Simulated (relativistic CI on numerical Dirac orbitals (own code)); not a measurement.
Line list: Electric-dipole lines, Rn⁶¹⁺

Computed by Dirac-Coulomb-Breit CI, separate exchange-only KLI orbitals for each configuration, a model potential for QED, unscaled Slater integrals (own radial code, finite nucleus).

Configurations in the expansion (outside the closed core [Ne]): 3s2 3p6 3d7, 3s2 3p5 3d8, 3s2 3p4 3d9, 3s 3p6 3d8, 3p6 3d9, 3s 3p5 3d9, 3s2 3p6 3d6 4s, 3s2 3p6 3d6 4p, 3s2 3p4 3d8 4s, 3s2 3p6 3d6 4d, 3s2 3p4 3d8 4p, 3s2 3p5 3d7 4s, 3s2 3p6 3d6 4f, 3s2 3p4 3d8 4d, 3s 3p5 3d8 4s, 3s2 3p5 3d7 4p, 3s 3p5 3d8 4p, 3s2 3p6 3d5 4s2, 3s2 3p5 3d7 4d, 3s 3p5 3d8 4d, 3s 3p6 3d7 4s, 3s2 3p6 3d5 4s 4p, 3s2 3p5 3d7 4f, 3p6 3d8 4s, 3s2 3p6 3d6 5s, 3s2 3p6 3d5 4p2, 3s 3p6 3d7 4p, 3p6 3d8 4p, 3s2 3p6 3d6 5p, 3s2 3p5 3d6 4s2, 3s2 3p6 3d6 5d, 3p6 3d8 4d, 3s2 3p6 3d6 5f, 3s 3p6 3d6 4s2, 3s2 3p5 3d7 5s, 3s2 3p6 3d6 6s. Levels of other configurations are missing.

| λ vac (nm) | Lower | Upper | A (s⁻¹) | gf | Branching (%) |
| --- | --- | --- | --- | --- | --- |
| 0.40281 | 3s2 3p6 3d7 4F_9/2 [1] | 3s2 3p5 3d7 4s 4F°_9/2 [333] | 2.06e+13 | 5.01e-01 | 84.3 |
| 0.40791 | 3s2 3p6 3d7 4F_9/2 [1] | 3s2 3p5 3d7 4s 2G°_9/2 [315] | 3.11e+13 | 7.75e-01 | 95.2 |
| 0.40863 | 3s2 3p6 3d7 4F_9/2 [1] | 3s2 3p5 3d7 4s 4G°_11/2 [307] | 1.84e+13 | 5.52e-01 | 95.5 |
| 0.40875 | 3s2 3p6 3d7 2D_5/2 [3] | 3s2 3p5 3d7 4s 2F°_7/2 [325] | 4.31e+13 | 8.64e-01 | 94.7 |
| 0.40953 | 3s2 3p6 3d7 4F_9/2 [1] | 3s2 3p5 3d7 4s 4G°_11/2 [295] | 4.01e+13 | 1.21e+00 | 97.2 |
| 0.43402 | 3s2 3p6 3d7 4F_9/2 [1] | 3s2 3p6 3d6 4p 4D°_7/2 [212] | 1.93e+13 | 4.36e-01 | 68.9 |
| 0.43466 | 3s2 3p6 3d7 4F_9/2 [1] | 3s2 3p6 3d6 4p 4F°_9/2 [209] | 1.69e+13 | 4.79e-01 | 91.9 |
| 0.43538 | 3s2 3p6 3d7 2H_11/2 [9] | 3s2 3p6 3d6 4p 2H°_11/2 [275] | 2.49e+13 | 8.48e-01 | 91.3 |
| 0.44976 | 3s2 3p6 3d7 4F_9/2 [1] | 3s2 3p6 3d6 4p 2H°_11/2 [166] | 1.95e+13 | 7.11e-01 | 99.5 |
| 0.45004 | 3s2 3p6 3d7 4F_9/2 [1] | 3s2 3p6 3d6 4p 4F°_9/2 [165] | 1.54e+13 | 4.68e-01 | 99.4 |
| 1.0871 | 3s2 3p6 3d7 2H_9/2 [15] | 3s2 3p5 3d8 2F°_7/2 [71] | 1.19e+13 | 1.69e+00 | 57.7 |
| 1.0969 | 3s2 3p6 3d7 2G_7/2 [17] | 3s2 3p5 3d8 2D°_5/2 [70] | 1.06e+13 | 1.14e+00 | 52.6 |
| 1.0976 | 3s2 3p6 3d7 4F_9/2 [5] | 3s2 3p5 3d8 2G°_9/2 [56] | 4.97e+12 | 8.97e-01 | 26.1 |
| 1.1022 | 3s2 3p6 3d7 4F_7/2 [4] | 3s2 3p5 3d8 4D°_7/2 [55] | 4.72e+12 | 6.87e-01 | 27.9 |
| 1.1074 | 3s2 3p5 3d8 2H°_11/2 [35] | 3s2 3p4 3d9 2G_9/2 [92] | 1.58e+13 | 2.90e+00 | 69.1 |
| 1.1074 | 3s2 3p6 3d7 2H_11/2 [9] | 3s2 3p5 3d8 2G°_9/2 [56] | 1.25e+13 | 2.30e+00 | 65.6 |
| 1.1083 | 3s2 3p6 3d7 2F_7/2 [10] | 3s2 3p5 3d8 2F°_5/2 [58] | 1.01e+13 | 1.11e+00 | 54.4 |
| 1.1095 | 3s2 3p6 3d7 4F_9/2 [5] | 3s2 3p5 3d8 4D°_7/2 [55] | 4.95e+12 | 7.31e-01 | 29.3 |
| 1.1176 | 3s2 3p6 3d7 4P_5/2 [7] | 3s2 3p5 3d8 4D°_7/2 [55] | 5.59e+12 | 8.37e-01 | 33.1 |
| 1.1205 | 3s2 3p6 3d7 2H_9/2 [15] | 3s2 3p5 3d8 2H°_9/2 [69] | 6.63e+12 | 1.25e+00 | 82.6 |
| 1.2538 | 3s2 3p5 3d8 4G°_11/2 [20] | 3s 3p6 3d8 4F_9/2 [74] | 1.03e+13 | 2.43e+00 | 63.4 |
| 2.0193 | 3s2 3p6 3d7 4F_9/2 [1] | 3s2 3p5 3d8 4D°_7/2 [25] | 3.67e+12 | 1.79e+00 | 89.6 |
| 2.0363 | 3s2 3p6 3d7 4F_7/2 [4] | 3s2 3p5 3d8 4D°_5/2 [37] | 1.92e+12 | 7.17e-01 | 62.1 |
| 2.0430 | 3s2 3p6 3d7 4F_9/2 [5] | 3s2 3p5 3d8 2G°_7/2 [38] | 3.03e+12 | 1.52e+00 | 81.3 |
| 2.0584 | 3s2 3p6 3d7 2D_5/2 [3] | 3s2 3p5 3d8 2P°_3/2 [28] | 2.67e+12 | 6.77e-01 | 70.6 |
| 2.0652 | 3s2 3p6 3d7 4P_5/2 [7] | 3s2 3p5 3d8 4S°_3/2 [39] | 3.01e+12 | 7.70e-01 | 86.0 |
| 2.0662 | 3s2 3p6 3d7 2H_11/2 [9] | 3s2 3p5 3d8 2G°_9/2 [40] | 2.81e+12 | 1.80e+00 | 82.0 |
| 2.0789 | 3s2 3p5 3d8 4D°_7/2 [25] | 3s2 3p4 3d9 2D_5/2 [54] | 4.32e+12 | 1.68e+00 | 64.3 |
| 2.0960 | 3s2 3p6 3d7 2D_5/2 [3] | 3s2 3p5 3d8 2D°_5/2 [27] | 1.87e+12 | 7.37e-01 | 83.4 |
| 2.1298 | 3s2 3p6 3d7 4F_9/2 [1] | 3s2 3p5 3d8 4F°_9/2 [23] | 1.83e+12 | 1.25e+00 | 96.2 |

Terms are leading LS components. Brackets give the number of a level in order of energy, since labels repeat. The list gives strong lines, with weight on those to low levels, without lines whose two gauges differ by over a factor of 2.5, among the lowest 400 of 9866 levels, so that lines to higher ones, which can be the strongest, are missing. Levels whose partners in the same complex of configurations lie outside the list can be far off, and so can their lines. Rates are taken at the computed energies, electric ones in the length gauge.

At this charge energies of transitions that change n are usually good to better than 1 %, and those within a shell (Δn = 0) to a few per cent.

LS names give the leading component of a level, which can be under half, so a name can repeat, a term be missing and a line seem to break the LS rules.

The run behind this took 19 s of wall time on one thread (processor not recorded).
